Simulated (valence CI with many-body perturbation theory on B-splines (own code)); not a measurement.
# Bk⁸⁹⁺: what each term of the Hamiltonian does

Computed by valence CI with perturbative core correlation (CI+MBPT): six valence electrons over a frozen Dirac-Fock core [He], a basis of 9 s, 9 p, 8 d, 6 f, 3 g, 1 h functions for each j, with the one-electron correlation potential Σ1, the two-electron term Σ2, the three-electron term Σ3, Breit, model QED; selected CI, second order for the rest, scaled by the run's own slope (own B-spline code, finite nucleus).

No measured spectrum was set against this ion. As an estimate, large intervals hold to a few tenths of a per cent, small ones and those within an open d or f shell to about a per cent. Among the levels kept, up to 1800 cm⁻¹ of a level comes from second order outside the variational space, and about a tenth of that is noise between levels of different J, which matters for small intervals.

Each rung adds one term. CI alone is the Dirac-Coulomb CI over the frozen core; QED comes last and gives the full result, which names the levels. Energies are above (2s^2 2p1/2^2 2p3/2^2) J=2 on the same rung, in × 10³ cm⁻¹.

Levels are named by their leading jj configuration (3d3/2^4 stands for four electrons in 3d with j = 3/2), which in mixed levels can hold well under half, so a name can repeat and another be missing.

```
                         Level  CI alone     Σ1     Σ2     Σ3    Breit      QED    Full
    (2s^2 2p1/2^2 2p3/2^2) J=0    583.51  +0.01  +3.16  -0.42  +164.61    -0.38  750.48
      (2s^2 2p1/2 2p3/2^3) J=1     41893  +4.36  +1.88  -1.75  -427.01   +14.98   41485
      (2s^2 2p1/2 2p3/2^3) J=2     42170  +4.36  +1.95  -2.02  -577.55   +15.02   41612
      (2s 2p1/2^2 2p3/2^3) J=2     47133  -0.53  -4.21  -3.67  -145.23  -370.36   46609
      (2s 2p1/2^2 2p3/2^3) J=1     48092  -0.53  -5.47  -5.16   -72.96  -371.16   47636
            (2s^2 2p3/2^4) J=0     84433  +8.72  +5.40  -3.55  -865.64   +26.95   83605
        (2s 2p1/2 2p3/2^4) J=0     89201  +3.84  +0.99  -4.70  -539.16  -357.02   88305
        (2s 2p1/2 2p3/2^4) J=1     89669  +3.83  -2.00  -5.32  -650.35  -357.01   88658
         (2p1/2^2 2p3/2^4) J=0     95611  -1.02  -7.02  -7.73  -175.65  -739.90   94680
   (2s^2 2p1/2^2 2p3/2 3s) J=2    118441  +1.86  +1.33  -2.38  -157.16   +52.38  118337
   (2s^2 2p1/2^2 2p3/2 3s) J=1    118539  +1.86  +1.69  -2.38  -148.50   +52.30  118444
(2s^2 2p1/2^2 2p3/2 3p1/2) J=2    120010  +0.73  +0.81  -2.38   -58.84   -60.12  119890
(2s^2 2p1/2^2 2p3/2 3p1/2) J=1    119968  +0.73  +1.33  -2.38   -13.29   -60.13  119895
(2s^2 2p1/2^2 2p3/2 3p3/2) J=3    132120  +1.76  +1.88  -2.38  -209.99   -52.72  131858
(2s^2 2p1/2^2 2p3/2 3p3/2) J=1    132118  +1.76  +1.72  -2.38  -195.01   -52.74  131871
(2s^2 2p1/2^2 2p3/2 3p3/2) J=2    132450  +1.76  +0.79  -2.38  -184.71   -52.80  132212
(2s^2 2p1/2^2 2p3/2 3p3/2) J=0    132705  +1.76  +3.71  -2.38  -121.28   -52.82  132534
(2s^2 2p1/2^2 2p3/2 3d3/2) J=2    133474  +2.11  +1.14  -2.29  -179.35   -72.99  133223
(2s^2 2p1/2^2 2p3/2 3d3/2) J=3    133596  +2.11  +2.30  -2.32  -224.77   -72.92  133300
```

The middle columns are the shifts that each term adds.

(1) How does the ionisation energy move along the ladder, and which term matters most?

## Answers

(1) CI alone 29377, + Σ1 29377, + Σ2 29378, + Σ3 29378, + Breit 29343, + QED 29334 eV. The largest step is Breit, -34 eV. NIST lists 29300 ± 300 eV (theoretical).

The run behind this took 4.7 min (wall time) on one thread of Intel Xeon at 2.3 GHz. The host was shared, so the time is rough.
